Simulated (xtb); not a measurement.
Species: H2GeO, SMILES `[OH][GeH]` (charge 0, multiplicity 3).

Task: Give a relaxed geometry from xtb 6.7.1 with GFN2-xTB.

Result: This is not unique; one that fits is the end point of this relaxation (other conformers can exist; outside a Z-matrix the atoms follow the SMILES, hydrogens last).
Z-matrix (Å, degrees):
```
O
H 1 0.9565
Ge 1 1.8044 2 119.80
H 3 1.6152 1 103.76 2 -105.40
```
